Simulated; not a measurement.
Reactions of `C=C=C([SiH3])[SiH3]`.

Program: an electronic-structure code. Geometries: PBE0-D4/def2-TZVP. ΔE: electronic, gas phase. CBS: MP2 limit from def2 TZ/QZ plus the TZ coupled-cluster correction, frozen cores. This one scheme is used for every species. DFT in def2-TZVPP. B3LYP here is the variant with VWN-RPA as its local correlation; programs differ in this. Elements past krypton have def2 core potentials. For Sb, Te outer-core shells are correlated without core-valence functions, which leaves a few kJ/mol of doubt a bond. One conformer a species, not always the lowest.

| reaction | CCSD(T)/CBS(def2) (eV) |
| --- | --- |
| `C=C=C([SiH3])[SiH3]` + `OCS` → `[SiH3]OCS` + `C=C=C[SiH3]` | ? |
| `C=C=C([SiH3])[SiH3]` + `OC(O)(O)O` → `OC(O)(O)O[SiH3]` + `C=C=C[SiH3]` | -0.64 |
| `C=C=C([SiH3])[SiH3]` + `C=CCO` → `C=CCO[SiH3]` + `C=C=C[SiH3]` | -0.66 |
| `C=C=C([SiH3])[SiH3]` + `[OH][SbH2]` → `[OH][SbH][SiH3]` + `C=C=C[SiH3]` | -0.13 |
| `C=C=C([SiH3])[SiH3]` + `CC(C)=N` → `CC(C)=N[SiH3]` + `C=C=C[SiH3]` | -0.08 |
| `C=C=C([SiH3])[SiH3]` + `[CH3][AlH][TeH]` → `[CH3][AlH][Te][SiH3]` + `C=C=C[SiH3]` | -0.48 |
| `C=C=C([SiH3])[SiH3]` + NH₃ → `C=C=C(N)[SiH3]` + SiH₄ | ? |

(1) Fill in the missing values. (Estimate.)

Largest T1 diagnostic: 0.014, for `[OH][SbH][SiH3]`.

Results:

(1) The calculation gave: `C=C=C([SiH3])[SiH3]` + `OCS` → `[SiH3]OCS` + `C=C=C[SiH3]`: -0.71 eV; `C=C=C([SiH3])[SiH3]` + NH₃ → `C=C=C(N)[SiH3]` + SiH₄: +0.93 eV.

Wall-clock times of runs on species here (4 to 14 atoms): PBE0-D4/def2-TZVPP single point (17 runs), 0.45 to 7 s each; PBE0-D4/def2-TZVP relaxation (17 runs), 2 to 65 s each; CCSD(T)/def2-TZVPP single point (17 runs), 1 s to 5.5 min each; PBE0-D4/def2-TZVP vibrational analysis (14 runs), 7.5 s to 4.8 min each. They ran on 2 to 4 threads of various AMD EPYC, Arm Neoverse and Intel Xeon processors (where recorded). Some hosts were shared, and the program was a development build.
